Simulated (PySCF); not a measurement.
**Substituent effects on chemical shifts**

Parent skeleton `[CH2:1]1[CH2:2][O:3][GeH2:4][O:5]1`; one hydrogen on atom 4 is replaced by X. Hydrogens on one atom are averaged.

Rapidly exchanging positions averaged, no solvent model, no relativistic terms, one conformer. PBE0-D3(BJ)/def2-SVP geometry; shieldings: GIAO PBE0/pcSseg-1; PySCF.

Chemical shifts δ = σref − σ; 13C (σref 184.41) and 1H (σref 31.27) vs TMS; 17O (σref 334.56) against H2O; 73Ge (σref 1330.28) against GeMe4, all at this level.

Parent (X = H): C1/C2 69.0, O3/O5 34.1, Ge4 55.1, H(C1)/H(C2) 3.81, H(Ge4) 5.63 ppm. Effects are Δδ = δ(X) − δ(H), positive for deshielding.

Task: Order these by the shift of Ge4, most shielded first.
A. X = NHCOCH3
B. X = CHF2
C. X = CH2Cl

Result: A (-39.8 ppm), B (-4.7 ppm), C (+51.8 ppm).

Experimental scales use liquid or dissolved standards, which lie at an offset from isolated H2O (liquid H2O: subtract about 36 ppm).

Run times: 4 timed runs behind this (PBE0/pcSseg-1 NMR shielding; inputs of 11 to 18 atoms) needed 11 to 84 s of wall time each, on one thread of AMD EPYC 9R45 or Arm Neoverse N1 (where recorded). Some hosts were shared with other jobs, which can slow a run.
